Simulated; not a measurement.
A set of 12 reactions (carbene extrusion), with CCSD(T)/CBS values in kJ/mol:

| reaction | ΔE |
| --- | --- |
| `[CH3][Zn][F]` → `[CH2]` (triplet) + `[F][ZnH]` | 468.5 |
| `C[SiH]1N=C1F` → `[CH2]` (triplet) + `FC1=N[SiH2]1` | 488.9 |
| `FC[SiH2]F` → `[CH2]` (triplet) + `F[SiH2]F` | 207.3 |
| `BC(C)Br` → `BCBr` + `[CH2]` (triplet) | 448.2 |
| `C=NBC` → `BN=C` + `[CH2]` (triplet) | 476.9 |
| `CN([SiH3])CF` → `[CH]F` + `CN[SiH3]` | 378.4 |
| `C/N=C(\N)O` → `[CH2]` (triplet) + `N=C(N)O` | 417.0 |
| `C[SiH](C)[NH][AlH2]` → `[CH2]` (triplet) + `C[SiH2][NH][AlH2]` | 481.7 |
| `B/C=C(/B)CF` → `B/C=C/B` + `[CH]F` | 399.0 |
| `BS[CH2][GeH3]` → `B[S][GeH3]` + `[CH2]` (triplet) | 377.2 |
| `ClCC=[Se]` → `ClC=[Se]` + `[CH2]` (triplet) | 435.0 |
| `C=CCSC(F)(F)F` → `C=CSC(F)(F)F` + `[CH2]` (triplet) | 445.2 |

Computed with an electronic-structure code on PBE0-D4/def2-TZVP structures; ΔE is electronic, products minus reactants. CCSD(T)/CBS is the MP2 limit (def2-TZVPP, def2-QZVPP) plus CCSD(T) − MP2 in def2-TZVPP, frozen cores. This one scheme is used for every species. Double bonds are as drawn, so ΔE can hold a change between cis and trans. Functionals use def2-TZVPP. B3LYP here is the variant with VWN-RPA as its local correlation; programs differ in this. Triplets are unrestricted, without spin–orbit coupling. For Br, Ge, Se outer-core shells are correlated without core-valence functions, which leaves a few kJ/mol of doubt a bond. Scalar relativity is left out up to krypton. Each species was taken in one conformer, which may not be the lowest. Close contacts that the SMILES don't draw, and that count in the energies: Br···B 2.28 Å in `BC(C)Br`; Br···B 2.32 Å in `BCBr`; F···B 1.81 Å in `B/C=C(/B)CF`.

(1) Give the mean, mean absolute and largest difference (level minus CCSD(T)/CBS, kJ/mol) for: PBE-D4, r2SCAN-D4, PBE0-D4, B3LYP-D4, ωB97X-V, B2PLYP, PBE, B3LYP, HF/def2-TZVPP, MP2/def2-TZVPP, CCSD/def2-TZVPP, CCSD(T)/def2-TZVPP, SCS-MP2/def2-QZVPP, MP2/CBS(def2). (An estimate is asked.)

The largest T1 diagnostic in the set is 0.018, for `[CH]F` (customary mark 0.02).

CCSD(T)/CBS is a level of theory with its own doubt, and the functionals carry their triple-zeta basis error, so these figures describe this set and don't rank the functionals.

Results:

(1) Computed: 
```json
{"level": "PBE-D4", "mean": "9.7", "mean absolute": "10.7", "largest": "30.0"}
{"level": "r2SCAN-D4", "mean": "-14.4", "mean absolute": "24.1", "largest": "35.5"}
{"level": "PBE0-D4", "mean": "3.0", "mean absolute": "8.8", "largest": "33.0"}
{"level": "B3LYP-D4", "mean": "-6.3", "mean absolute": "7.6", "largest": "-12.3"}
{"level": "ωB97X-V", "mean": "10.2", "mean absolute": "10.2", "largest": "23.6"}
{"level": "B2PLYP", "mean": "-9.1", "mean absolute": "9.1", "largest": "-14.4"}
{"level": "PBE", "mean": "3.1", "mean absolute": "6.9", "largest": "23.6"}
{"level": "B3LYP", "mean": "-16.7", "mean absolute": "16.7", "largest": "-23.3"}
{"level": "HF/def2-TZVPP", "mean": "-134.9", "mean absolute": "134.9", "largest": "-164.0"}
{"level": "MP2/def2-TZVPP", "mean": "4.7", "mean absolute": "6.4", "largest": "25.1"}
{"level": "CCSD/def2-TZVPP", "mean": "-21.2", "mean absolute": "21.2", "largest": "-26.8"}
{"level": "CCSD(T)/def2-TZVPP", "mean": "-10.7", "mean absolute": "10.7", "largest": "-14.8"}
{"level": "SCS-MP2/def2-QZVPP", "mean": "8.0", "mean absolute": "8.0", "largest": "10.5"}
{"level": "MP2/CBS(def2)", "mean": "15.4", "mean absolute": "15.4", "largest": "29.6"}
```

Wall-clock times of runs on species here (3 to 15 atoms): PBE-D4/def2-TZVPP single point (26 runs), 0.5 to 9.6 s each on 2 to 4 threads, plus one NVIDIA H100 GPU for one of the runs; B3LYP-D4/def2-TZVPP single point (26 runs), 0.66 to 12 s each on 2 to 4 threads, plus one NVIDIA H100 GPU for one of the runs; wB97X-V/def2-TZVPP single point (26 runs), 0.96 to 19 s each on 2 to 4 threads, plus one NVIDIA H100 GPU for one of the runs; CCSD(T)/def2-QZVPP single point (3 runs), 5.5 to 11 s each on 2 to 4 threads; PBE0-D4/def2-TZVP relaxation (26 runs), 2.4 to 97 s each on 2 to 4 threads, plus one NVIDIA H100 GPU for 2 of the runs; CCSD(T)/def2-TZVPP single point (24 runs), 1 s to 10 min each on 2 to 4 threads, plus one NVIDIA H100 GPU for 2 of the runs. They ran on various AMD EPYC, Arm Neoverse and Intel Xeon processors (where recorded). Some hosts and some GPUs were shared, and the program was a development build.
